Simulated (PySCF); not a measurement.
Isomers of C5H11OPSi2, one GFN2-xTB conformer each. Single-point energies are computed at PBE0/pcSseg-1 (PySCF, gas phase, no added dispersion term), electronic only.

| SMILES | GFN2-xTB relative energy (kJ/mol) |
| --- | --- |
| C#C[C@@H](C)[Si@H](C=O)[SiH2]P | 379.8 |
| CC(=O)C#C[Si@H](P)C[SiH3] | 272.8 |
| C#C[C@@H]1C[Si@@](C)(P)O[SiH2]1 | 0.0 |
| C[SiH2]P[SiH2]C#CC(C)=O | 239.6 |

Conformers: `[CH:1]#[C:2][C@@H:3]([CH3:4])[Si@H:5]([CH:6]=[O:7])[SiH2:8][PH2:9]` with C2–C3–Si5–C6 173°, C3–Si5–C6–O7 -170°, C3–Si5–Si8–P9 154°, Si5–Si8–P9–H 49° and -44°; `[CH3:1][C:2](=[O:3])[C:4]#[C:5][Si@H:6]([PH2:7])[CH2:8][SiH3:9]` with C5–Si6–P7–H 76° and 168°, C5–Si6–C8–Si9 64°; `[CH:1]#[C:2][C@@H:3]1[CH2:4][Si@@:5]([CH3:6])([PH2:7])[O:8][SiH2:9]1` with C4–Si5–P7–H 83° and 175°, C2–C3–C4–Si5 -85°, C3–C4–Si5–C6 87°, C4–Si5–O8–Si9 10°, Si5–O8–Si9–C3 8°; `[CH3:1][SiH2:2][PH:3][SiH2:4][C:5]#[C:6][C:7]([CH3:8])=[O:9]` with C1–Si2–P3–Si4 166°, Si2–P3–Si4–C5 -149°.

Task: What does PBE0/pcSseg-1 give for the same structures?

Result: 
| SMILES | PBE0/pcSseg-1 E (Eh) | PBE0/pcSseg-1 (kJ/mol) | GFN2-xTB (kJ/mol) | point group |
| --- | --- | --- | --- | --- |
| C#C[C@@H]1C[Si@@](C)(P)O[SiH2]1 | -1191.98508 | 0.0 | 0.0 | C1 |
| C[SiH2]P[SiH2]C#CC(C)=O | -1191.91334 | 188.4 | 239.6 | C1 |
| CC(=O)C#C[Si@H](P)C[SiH3] | -1191.90273 | 216.2 | 272.8 | C1 |
| C#C[C@@H](C)[Si@H](C=O)[SiH2]P | -1191.86220 | 322.6 | 379.8 | C1 |

Both levels put the same isomer lowest; measured from each level's own lowest isomer, the values differ by up to 57.2 kJ/mol (C#C[C@@H](C)[Si@H](C=O)[SiH2]P: 379.8 against 322.6). As drawn, the lowest has an Si–O bond, which the highest lacks; the highest has a C=O bond and an Si–Si bond, which the lowest lacks.

Task: Which frontier levels, dipoles and rotational constants go with these structures?

Result: 
```
                         SMILES  HOMO (eV, PBE0/pcSseg-1)  LUMO (eV)  dipole (D)       A, B, C (MHz)
C#C[C@@H]1C[Si@@](C)(P)O[SiH2]1                     -7.27       0.29        0.99  1636, 706.7, 614.4
        C[SiH2]P[SiH2]C#CC(C)=O                     -7.46      -1.99        2.82  2473, 292.4, 282.8
      CC(=O)C#C[Si@H](P)C[SiH3]                     -7.68      -1.95        3.82  1221, 457.6, 383.1
 C#C[C@@H](C)[Si@H](C=O)[SiH2]P                     -6.92      -1.74        2.85  1448, 573.5, 425.5
```

Timing: 4 timed runs behind this (PBE0/pcSseg-1 NMR shielding; inputs of 20 atoms) needed 75 s to 1.7 min of wall time each, on one thread of Arm Neoverse N1 or Arm Neoverse V1. The hosts were shared with other jobs, which can slow a run.
